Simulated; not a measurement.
Program: an electronic-structure code. Geometries: PBE0-D4/def2-TZVP. ΔE: electronic, gas phase. CCSD(T)/CBS is the MP2 limit (def2-TZVPP, def2-QZVPP) plus CCSD(T) − MP2 in def2-TZVPP, frozen cores. This one scheme is used for every species. Functionals use def2-TZVPP. Each species was taken in one conformer, which may not be the lowest.

`CB(F)[SiH3]` + `BNC` → `BN(C)B(C)F` + SiH₄  (cleavage of the B–Si bond)

```tsv
level	ΔE (kcal/mol)
ωB97X-V	-27.6
CAM-B3LYP	-27.9
MP2/def2-SVP	-32.1
MP2/CBS(def2)	-30.2
```

Task: What does CCSD(T)/CBS give? (Estimate.)

Result: Computed: -28.6 kcal/mol. The listed levels differ from it by 1.0, 0.7, -3.5, -1.6 kcal/mol.

Largest T1 diagnostic among the species: 0.013.

The D4 term adds −1.4 kcal/mol with B3LYP and −0.8 kcal/mol with PBE0; it sums over pairs of atoms, weighted by their polarisabilities, and B3LYP, whose exchange is more repulsive, gets the larger term. Leaving LDA and LC-ωPBE aside and taking each functional with its dispersion term where it has one, the values, not all of them listed here, spread over 5.7 kcal/mol, from BHLYP-D4 to PBE-D4. LDA lies −3.4 kcal/mol from PBE without D4. From r2SCAN to r2SCAN0 (25 % exact exchange), in def2-TZVPP and without D4, ΔE moves by −1.0 kcal/mol.

B3LYP here is the variant with VWN-RPA as its local correlation; programs differ in this.

CCSD(T)/CBS has its own doubt, a few kJ/mol and more with outer-core shells, so smaller differences from it don't rank the levels.

Wall-clock times of runs on species here (5 to 14 atoms): PBE-D4/def2-TZVPP single point (4 runs), 0.6 to 3.8 s each; PBE0-D4/def2-TZVP vibrational analysis (4 runs), 9 s to 4.3 min each. They ran on 2 to 4 threads of Arm Neoverse V1 or Arm Neoverse V2 (where recorded). Some hosts were shared with other jobs. The program was a development build.
